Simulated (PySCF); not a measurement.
Li₂ (SMILES [Li][Li]), singlet, geometry from GFN2-xTB (such geometries of metal compounds can be far from the true shape).

Input for PySCF:
```python
from pyscf import gto, scf, dft

mol = gto.Mole()
mol.atom = '''
    Li   -0.000000   -0.000000   -1.149557
    Li    0.000000    0.000000    1.149557
'''
mol.basis = 'def2-svpd'
mol.charge = 0
mol.spin = 0
mol.verbose = 4
mol.build()

mf = dft.RKS(mol)
mf.xc = 'pbe0'
mf.grids.atom_grid = (99, 590)
mf.grids.prune = None
mf.kernel()
```

Task: What does this run give for the Mulliken (on the basis functions themselves) charges in atom order, dipole moment, number of basis functions, nuclear repulsion energy, HOMO-LUMO gap?

Result: 
* **Mulliken (on the basis functions themselves) charges in atom order**: Li1 0.00, Li2 0.00
* **dipole moment**: 0.00 D
* **number of basis functions**: 24
* **nuclear repulsion energy**: 2.0715 Eh
* **HOMO-LUMO gap**: 2.71 eV
